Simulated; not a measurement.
A set of 12 reactions (ligand exchange), with CCSD(T)/CBS values in kJ/mol:

```tsv
reaction	ΔE
`CO[CH2][ZnH]` + `NCF` → `FC[NH][ZnH]` + `COC`	-54.5
`C=C[SiH2][SiH](O)O` + `O[SiH3]` → `C=C[SiH2]O[SiH3]` + `O[SiH2]O`	-124.8
`B[SiH2]Cl` + `N[Si](F)(F)Cl` → `F[Si](F)(Cl)N[SiH2]Cl` + BH₃	-84.1
`BC[SiH2]BO` + `[SiH3]S` → `BS[SiH3]` + `C[SiH2]BO`	-71.3
`O[SiH](O)S[SiH](O)Cl` + `CN[SiH3]` → `CN([SiH3])[SiH](O)O` + `O[SiH](S)Cl`	-1.8
`C=C[SiH2][AsH2]` + `F[SiH](F)S` → `C=C[SiH2]S[SiH](F)F` + `[AsH3]`	-39.5
`C[O][Zr]([OH])([NH]C(C)C)[O]C` + HCl → `C[O][Zr]([Cl])([NH]C(C)C)[O]C` + H₂O	-60.4
`[SH][InH2]` + H–F → `[F][InH2]` + H₂S	27.1
`CO[SiH](O)Cl` + H₂S → `CO[SiH](S)Cl` + H₂O	51.9
`COB(N)N` + HCl → `NB(N)Cl` + CH₃OH	16.7
`[OH][GeH2][F]` + `C[SiH](O)O` → `C[SiH](O)[O][GeH2][OH]` + H–F	7.0
`BB(Cl)N[SiH3]` + CH₃OH → `BB(Cl)OC` + `N[SiH3]`	-8.4
```

Computed with an electronic-structure code on PBE0-D4/def2-TZVP structures; ΔE is electronic, products minus reactants. CCSD(T)/CBS is the MP2 limit (def2-TZVPP, def2-QZVPP) plus CCSD(T) − MP2 in def2-TZVPP, frozen cores. This one scheme is used for every species. Functionals use def2-TZVPP. B3LYP here is the variant with VWN-RPA as its local correlation; programs differ in this. def2 core potentials past Kr. For As, Ge, In, Zr outer-core shells are correlated without core-valence functions, which leaves a few kJ/mol of doubt a bond. Scalar relativity is left out up to krypton. One conformer a species, not always the lowest.

Q: Give the mean, mean absolute and largest difference (level minus CCSD(T)/CBS, kJ/mol) for: PBE-D4, r2SCAN-D4, PBE0-D4, B3LYP-D4, ωB97M-V, B2PLYP, PBE, r2SCAN, B3LYP, MP2/def2-TZVPP, SCS-MP2/def2-TZVPP, CCSD/def2-TZVPP, SCS-MP2/def2-QZVPP, CCSD/CBS(def2). (Estimate.)

A: Computed: 
```tsv
level	mean	mean absolute	largest
PBE-D4	4.9	8.5	29.8
r2SCAN-D4	1.5	4.1	9.9
PBE0-D4	3.5	5.8	19.0
B3LYP-D4	0.4	3.2	-8.7
ωB97M-V	0.7	3.3	7.5
B2PLYP	0.5	4.4	13.4
PBE	6.4	10.7	28.4
r2SCAN	2.0	4.7	12.8
B3LYP	2.9	7.3	22.2
MP2/def2-TZVPP	-1.8	3.1	-9.7
SCS-MP2/def2-TZVPP	-1.9	4.0	-11.0
CCSD/def2-TZVPP	0.6	3.0	8.6
SCS-MP2/def2-QZVPP	-2.2	3.8	-12.2
CCSD/CBS(def2)	0.2	1.7	-4.8
```

The largest T1 diagnostic in the set is 0.016, for `[F][InH2]` (customary mark 0.02).

CCSD(T)/CBS is a level of theory with its own doubt, and the functionals carry their triple-zeta basis error, so these figures describe this set and don't rank the functionals.

Wall-clock times of runs on species here (2 to 25 atoms): PBE-D4/def2-TZVPP single point (43 runs), 0.2 to 20 s each on 2 to 4 threads, plus one NVIDIA H100 GPU for 8 of the runs; r2SCAN-D4/def2-TZVPP single point (43 runs), 0.45 to 29 s each on 2 to 4 threads, plus one NVIDIA H100 GPU for 8 of the runs; CCSD(T)/def2-TZVPP single point (41 runs), 0.25 s to 7.1 min each on 2 to 4 threads, plus one NVIDIA H100 GPU for 12 of the runs; PBE0-D4/def2-TZVP vibrational analysis (29 runs), 0.8 s to 3.6 min each on 2 to 4 threads, plus one NVIDIA H100 GPU for 2 of the runs. They ran on various AMD EPYC, Arm Neoverse and Intel Xeon processors (where recorded). Some hosts and some GPUs were shared, and the program was a development build.
